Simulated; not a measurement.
Hf III, 70 electrons, occupied as [Xe] 4f14 6s2 (not the ground configuration). Calculated with a radial shooting solver on a logarithmic mesh with Libxc functionals: Dirac Kohn-Sham, PBEsol, spin-unpolarised, spherical densities, point nucleus.

X-ray form factor f0, the Fourier transform of the density (f0(0) = 70):

sin(theta)/lambda (1/angstrom)  f0 (electrons)
0.05                                    69.154
0.1                                     66.915
0.15                                    63.910
0.2                                     60.634
0.25                                    57.314
0.3                                     54.027
0.4                                     47.755
0.5                                     42.183
0.6                                     37.432
0.8                                     29.959
1                                       24.505
1.25                                    19.893
1.5                                     17.013
2                                       13.470

Timing: the calculation behind this took 0.26 s of wall time on one thread of Arm Neoverse N1. The host was shared with other jobs, which can slow a run.
